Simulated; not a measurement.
Species: CH4OS2, SMILES `OC(S)S` (charge 0, multiplicity 1), formula CH₄OS₂.

Problem. How many basis functions does frozen-core CCSD(T)/cc-pVTZ // CAM-B3LYP-D3(BJ)/def2-TZVP run with an electronic-structure code use, how many core orbitals are frozen, and how many electrons are correlated?

Solution. 184 basis functions and 12 frozen orbitals, which leaves 26 correlated electrons. Core time is of the order of minutes.
